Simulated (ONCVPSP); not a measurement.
# PBE ONCV dataset for xenon, scalar-relativistic all-electron reference.

ONCVPSP 4.0.1 was run on this input:

```
# ATOM AND REFERENCE CONFIGURATION
# atsym  z   nc   nv     iexc    psfile
  Xe 54.00    8    3        4      upf
#
#   n    l    f
    1    0    2.00
    2    0    2.00
    2    1    6.00
    3    0    2.00
    3    1    6.00
    3    2   10.00
    4    0    2.00
    4    1    6.00
    4    2   10.00
    5    0    2.00
    5    1    5.75
#
# PSEUDOPOTENTIAL AND OPTIMIZATION
# lmax
    2
#
#   l,   rc,      ep,       ncon, nbas, qcut
    0    1.70    0.00    5    8    3.00
    1    1.55    0.00    4    7    5.50
    2    1.10    0.00    3    8   13.10
#
# LOCAL POTENTIAL
# lloc, lpopt,  rc(5),   dvloc0
    4    1    1.10    1.00
#
# VANDERBILT-KLEINMAN-BYLANDER PROJECTORs
# l, nproj, debl
    0    2    1.90
    1    2    3.00
    2    3    0.90
#
# MODEL CORE CHARGE
# icmod, fcfact, rcfact
    0    0.00    0.00
#
# LOG DERIVATIVE ANALYSIS
# epsh1, epsh2, depsh
   -4.00    5.00    0.02
#
# OUTPUT GRID
# rlmax, drl
    6.00    0.01
#
# TEST CONFIGURATIONS
# ncnf
    4
# nvcnf
#   n    l    f
    3
    4    2   10.00
    5    0    2.00
    5    1    6.00
#
    3
    4    2   10.00
    5    0    2.00
    5    1    5.00
#
    3
    4    2   10.00
    5    0    2.00
    5    1    4.00
#
    3
    4    2   10.00
    5    0    2.00
    5    1    3.00
#
```

Command:

```bash
oncvpsp.x < Xe.dat > Xe.out
```

Output (shortened: citation, most of the input echo, consistency checks and plot data are left out):

```
ONCVPSP  (Optimized Norm-Conservinng Vanderbilt PSeudopotential)
scalar-relativistic version 4.0.1

#   n    l    f        energy (Ha)
    1    0    2.00    -1.2632889E+03
    2    0    2.00    -1.9667987E+02
    2    1    6.00    -1.7648182E+02
    3    0    2.00    -4.0299033E+01
    3    1    6.00    -3.3776627E+01
    3    2   10.00    -2.4107583E+01
    4    0    2.00    -7.3441487E+00
    4    1    6.00    -5.2791689E+00
    4    2   10.00    -2.2698064E+00
    5    0    2.00    -8.0768250E-01
    5    1    5.75    -3.7980934E-01

Reference configufation results
  iterations    24
  all-electron total energy (Ha)   -7.44721596D+03

Begin loop to  construct optimized pseudo wave functions
and semi-local pseudopoentials for all angular momenta

   Wellstate for l =  0  n =  7
     eigenvalue =   1.0923
     asymptotic potential =   1.5923
     half-point radius =  4.8762

Calculating optimized projector #   1

 for l=   0

    Fraction of norm inside rc  0.442699
    Optimizing pswf for qcut=   2.99 a_B^-1,  ecut=   4.47 Ha
    Residual kinetic energy error=  5.17D-02 Ha

    Energy error per electron        Cutoff
         Ha          eV             Ha
         0.01000     0.27211       11.38
         0.00100     0.02721       33.41
         0.00010     0.00272       43.76
         0.00001     0.00027       50.42

Calculating optimized projector #   2

 for l=   0

    Fraction of norm inside rc  0.077805
    Optimizing pswf for qcut=   2.99 a_B^-1,  ecut=   4.47 Ha
    Residual kinetic energy error=  5.42D-02 Ha

    Energy error per electron        Cutoff
         Ha          eV             Ha
         0.01000     0.27211       12.86
         0.00100     0.02721       60.47
         0.00010     0.00272       75.19
         0.00001     0.00027       84.01

   Wellstate for l =  1  n =  7
     eigenvalue =   2.6202
     asymptotic potential =   3.1202
     half-point radius =  3.5229

Calculating optimized projector #   1

 for l=   1

    Fraction of norm inside rc  0.172705
    Optimizing pswf for qcut=   5.50 a_B^-1,  ecut=  15.14 Ha
    Residual kinetic energy error=  3.18D-03 Ha

    Energy error per electron        Cutoff
         Ha          eV             Ha
         0.01000     0.27211        5.32
         0.00100     0.02721       47.15
         0.00010     0.00272       62.20
         0.00001     0.00027       89.16

Calculating optimized projector #   2

 for l=   1

    Fraction of norm inside rc  0.092084
    Optimizing pswf for qcut=   5.50 a_B^-1,  ecut=  15.14 Ha
    Residual kinetic energy error=  1.64D-02 Ha

    Energy error per electron        Cutoff
         Ha          eV             Ha
         0.01000     0.27211       16.91
         0.00100     0.02721       60.50
         0.00010     0.00272       83.44
         0.00001     0.00027      108.78

WARNING wellstate: negative energy specified for n= 5 l=  2
WARNING scattering state with energy  0.25000000
WARNING will be used for the first projector

   Wellstate for l =  2  n =  5
     eigenvalue =   0.2500
     asymptotic potential =   0.7500
     half-point radius =  4.1246

   Wellstate for l =  2  n =  6
     eigenvalue =   1.1500
     asymptotic potential =   1.6500
     half-point radius =  4.2361

Calculating optimized projector #   1

 for l=   2

    Fraction of norm inside rc  0.776700
    Optimizing pswf for qcut=  13.09 a_B^-1,  ecut=  85.65 Ha
    Residual kinetic energy error=  3.91D-07 Ha

    Energy error per electron        Cutoff
         Ha          eV             Ha
         0.01000     0.27211       48.32
         0.00100     0.02721       59.64
         0.00010     0.00272       68.94
         0.00001     0.00027       76.47

Calculating optimized projector #   2

 for l=   2

    Fraction of norm inside rc  0.038735
    Optimizing pswf for qcut=  13.09 a_B^-1,  ecut=  85.65 Ha
    Residual kinetic energy error=  1.07D-07 Ha

    Energy error per electron        Cutoff
         Ha          eV             Ha
         0.01000     0.27211       36.74
         0.00100     0.02721       50.31
         0.00010     0.00272       61.94
         0.00001     0.00027       71.69

Calculating optimized projector #   3

 for l=   2

    Fraction of norm inside rc  0.031580
    Optimizing pswf for qcut=  13.09 a_B^-1,  ecut=  85.65 Ha
    Residual kinetic energy error=  1.51D-07 Ha

    Energy error per electron        Cutoff
         Ha          eV             Ha
         0.01000     0.27211       37.28
         0.00100     0.02721       50.95
         0.00010     0.00272       62.71
         0.00001     0.00027       72.46

Construct Vanderbilt / Kleinmman-Bylander projectors

B matrix Hermiticity error, ll=   0
   1   2   -1.5025E-04

  Orthonormal projector coefficients  1.8115E+01  3.9429E+00

B matrix Hermiticity error, ll=   1
   1   2   -2.2096E-04

  Orthonormal projector coefficients -1.4056E+01  4.7494E+00

B matrix Hermiticity error, ll=   2
   1   2    3.8635E-04
   1   3   -4.9691E-04
   2   3    3.8178E-05

  Orthonormal projector coefficients -3.1046E+01 -5.6386E+00 -1.0782E+00

Pseudoatom total energy -126.177005

Diagnostic tests using Vanderbilt-Kleinman-Bylander pseudopotentials
  1 or more projectors used as specified by nproj input data

   l    rcore       rmatch      e in        delta e   norm test  slope test

   0   1.7087682   1.7606501  -0.8076825  -0.0000168   0.9997026   0.9996671
   0   1.7087682   1.7606501   1.0923175   0.0000034   1.0002080   1.0002080

   1   1.5527998   1.5999462  -0.3798093   0.0000065   1.0000879   1.0000742
run_diag: lschvkbbe ERROR   2   2   1  60  2.62019067E+00  2.30817160E+00
   1   1.5527998   1.5999462   2.6201907  -0.3120191   0.1666324   0.2187348

   2   1.1041563   1.1376809  -2.2698064  -0.0000775   1.0002531   1.0002774
   2   1.1041563   1.1376809   0.2500000  -0.0002227   1.0006566   1.0006566
   2   1.1041563   1.1376809   1.1500000  -0.0004536   1.0008022   1.0008022

 Testing for bound ghosts
   n   l    E NL Schr. Eq   E Basis Diag.   E Cutoff

   1   0       -0.807699       -0.806477     89.38

       1                       -5.175258     91.03  WARNING - GHOST(-)
   2   1       -0.379803       -0.360018     91.03

   3   2       -2.269884       -2.269588    364.07

 Testing for highly-localized positive-energy ghosts
       l    <radius>/rc     E Basis Diag.   E Cutoff

       0        0.241896       -0.717394     89.38  WARNING - GHOST(+)

Test configuration 0

   n   l     f        eae           eps        diff
   1   0  2.0000-1263.28893408
   2   0  2.0000 -196.67986990
   2   1  6.0000 -176.48182006
   3   0  2.0000  -40.29903301
   3   1  6.0000  -33.77662725
   3   2 10.0000  -24.10758272
   4   0  2.0000   -7.34414866
   4   1  6.0000   -5.27916887
   4   2 10.0000   -2.26980639   -2.26988388   -7.75D-05
   5   0  2.0000   -0.80768250   -0.80769930   -1.68D-05
   5   1  5.7500   -0.37980934   -0.37980286    6.48D-06

    Total energies and differences
      AE_ref= -7.44721596D+03  AE_tst= -7.44721596D+03  dif=  0.00D+00
      PS_ref= -1.26177005D+02  PS_tst= -1.26177005D+02  dif=  8.53D-14
      PSP excitation error= -8.53D-14

Test configuration 1

   n   l     f        eae           eps        diff
   1   0  2.0000-1263.20032628
   2   0  2.0000 -196.59158698
   2   1  6.0000 -176.39349692
   3   0  2.0000  -40.21094155
   3   1  6.0000  -33.68853205
   3   2 10.0000  -24.01948166
   4   0  2.0000   -7.25643401
   4   1  6.0000   -5.19149553
   4   2 10.0000   -2.18230313   -2.18252299   -2.20D-04
   5   0  2.0000   -0.72550879   -0.72553572   -2.69D-05
   5   1  6.0000   -0.30261263   -0.30260534    7.29D-06

    Total energies and differences
      AE_ref= -7.44721596D+03  AE_tst= -7.44730119D+03  dif= -8.52D-02
      PS_ref= -1.26177005D+02  PS_tst= -1.26262254D+02  dif= -8.52D-02
      PSP excitation error=  2.38D-05

Test configuration 2

   n   l     f        eae           eps        diff
   1   0  2.0000-1263.57532693
   2   0  2.0000 -196.96478834
   2   1  6.0000 -176.76691499
   3   0  2.0000  -40.58307453
   3   1  6.0000  -34.06068486
   3   2 10.0000  -24.39167082
   4   0  2.0000   -7.62642639
   4   1  6.0000   -5.56124080
   4   2 10.0000   -2.55108372   -2.55054510    5.39D-04
   5   0  2.0000   -1.06859458   -1.06854566    4.89D-05
   5   1  5.0000   -0.62504016   -0.62501442    2.57D-05

    Total energies and differences
      AE_ref= -7.44721596D+03  AE_tst= -7.44684046D+03  dif=  3.76D-01
      PS_ref= -1.26177005D+02  PS_tst= -1.25801396D+02  dif=  3.76D-01
      PSP excitation error= -1.02D-04

Test configuration 3

psatom: WARNING lschvkbb convergence error n,l,iter=   1   0  51
ea(ii),et,emin,emax -1.405885E+00 -1.419728E+00 -1.419728E+00 -1.419728E+00
run_config: WARNING for fully non-local PS atom, stg. 1
 WARNING no output for configuration 4

Test configuration 4

psatom: WARNING lschvkbb convergence error n,l,iter=   1   0  34
ea(ii),et,emin,emax -1.409380E+00 -1.432713E+00 -1.432713E+00 -1.432713E+00
run_config: WARNING for fully non-local PS atom, stg. 1
 WARNING no output for configuration 5
```

Note: ghosts flagged at negative energy: p at -140.8 eV, s at -19.5 eV; no localised positive-energy state flagged. A true bound ghost makes a file unfit for plane-wave use.

The run took about 4.8 s on one core of a shared server CPU.
